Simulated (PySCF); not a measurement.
**Nonlinear optical response: 4-hydroxybenzyl alcohol, C7H8O2**

Molfile (atoms numbered from 1):
```
C7H8O2
     RDKit          3D

 17 17  0  0  0  0  0  0  0  0999 V2000
    2.9122    0.5807   -0.0832 O   0  0  0  0  0  0  0  0  0  0  0  0
    2.1272   -0.5601   -0.2961 C   0  0  0  0  0  0  0  0  0  0  0  0
    0.6906   -0.2670    0.0402 C   0  0  0  0  0  0  0  0  0  0  0  0
    0.2221    1.0445    0.1084 C   0  0  0  0  0  0  0  0  0  0  0  0
   -1.1168    1.3135    0.3856 C   0  0  0  0  0  0  0  0  0  0  0  0
   -2.0163    0.2656    0.5957 C   0  0  0  0  0  0  0  0  0  0  0  0
   -3.3249    0.4663    0.8669 O   0  0  0  0  0  0  0  0  0  0  0  0
   -1.5556   -1.0539    0.5319 C   0  0  0  0  0  0  0  0  0  0  0  0
   -0.2172   -1.3085    0.2612 C   0  0  0  0  0  0  0  0  0  0  0  0
    3.7926    0.4102   -0.4281 H   0  0  0  0  0  0  0  0  0  0  0  0
    2.4699   -1.4174    0.3185 H   0  0  0  0  0  0  0  0  0  0  0  0
    2.1834   -0.8927   -1.3540 H   0  0  0  0  0  0  0  0  0  0  0  0
    0.9273    1.8620   -0.0484 H   0  0  0  0  0  0  0  0  0  0  0  0
   -1.4667    2.3495    0.4417 H   0  0  0  0  0  0  0  0  0  0  0  0
   -3.4994    1.4129    0.8869 H   0  0  0  0  0  0  0  0  0  0  0  0
   -2.2643   -1.8656    0.7064 H   0  0  0  0  0  0  0  0  0  0  0  0
    0.1288   -2.3460    0.2247 H   0  0  0  0  0  0  0  0  0  0  0  0
  1  2  1  0
  2  3  1  0
  3  4  1  0
  4  5  2  0
  5  6  1  0
  6  7  1  0
  6  8  2  0
  8  9  1  0
  9  3  2  0
  1 10  1  0
  2 11  1  0
  2 12  1  0
  4 13  1  0
  5 14  1  0
  7 15  1  0
  8 16  1  0
  9 17  1  0
M  END
```

Level of theory: quadratic response CAM-B3LYP/aug-cc-pVDZ first hyperpolarisability, Taylor convention, gas phase (PySCF). Geometry: PBE0-D3(BJ)/def2-SVP.

Give β for the processes computed.

In au, Taylor convention; the vector part is βᵢ = ⅓ Σⱼ (βᵢⱼⱼ + βⱼᵢⱼ + βⱼⱼᵢ); β∥ is 3/5 of the vector part along the dipole, the dipole points from − to +:
| process | λ (nm) | β vector norm | β∥ | β HRS | depolarisation ratio |
| --- | --- | --- | --- | --- | --- |
| static β(0;0,0) | ∞ | 199.3 | -101.1 | 87.5 | 4.19 |
| second harmonic β(−2ω;ω,ω) | 1907 | 211.5 | -107.8 | 92.5 | 4.25 |
| Pockels β(−ω;ω,0) | 1907 | 203.2 | -103.2 | – | – |
| second harmonic β(−2ω;ω,ω) | 1064 | 244.1 | -125.8 | 105.8 | 4.38 |
| Pockels β(−ω;ω,0) | 1064 | 212.4 | -108.3 | – | – |

Which lowest excitations, dipole and polarisabilities go with it?

S1 5.00 eV (f = 0.035); S2 5.35 eV (f = 0.001); S3 5.61 eV (f = 0.052); dipole 1.47 D; isotropic α 92.5 au static, 92.9 au at 1907 nm, 93.6 au at 1064 nm, 93.9 au at 953.5 nm, 97.3 au at 532 nm.

The PySCF run behind this (17 atoms in its input) took 68 s of wall time on one thread of Intel Xeon Platinum 8488C, with a peak memory of 1.2 GiB. The host was shared with other jobs.
